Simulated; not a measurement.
All-electron atom: Zn in [Ar] 3d10 4s2. Calculated with a radial shooting solver on a logarithmic mesh with Libxc functionals: Dirac Kohn-Sham, PBEsol, spin-unpolarised, spherical densities, point nucleus; speed of light set to 116.481 atomic units (0.85 times the physical value, a model run).

Radial electron density D(r) = 4 pi r^2 rho(r):

```
   r/bohr * D(r) (the largest magnitude, 41.3, reaches the edge; | marks zero)
 0.002224 | *
  0.00299 |  *
 0.003988 |    *
 0.005319 |      *
 0.007152 |           *
 0.009539 |                 *
  0.01272 |                        *
   0.0171 |                                  *
  0.02281 |                                          *
  0.03043 |                                                *
  0.04091 |                                               *
  0.05456 |                                          *
  0.07336 |                                      *
  0.09784 |                                          *
   0.1305 |                                                    *
   0.1755 |                                                      *
    0.234 |                                         *
   0.3121 |                           *
   0.4196 |                           *
   0.5597 |                                *
   0.7465 |                          *
    1.004 |              *
    1.339 |      *
    1.785 |  *
      2.4 | *
    3.201 |*
     4.27 *
    5.741 *
    7.657 *
    10.21 *
```

D(r) has 3 maxima, at r = 0.0349, 0.158, 0.569 bohr, and minima at 0.0751, 0.358 bohr, inside which lie 2.12, 10.88 electrons.

Timing: the calculation behind this needed 0.19 s of wall time on one thread (processor not recorded).
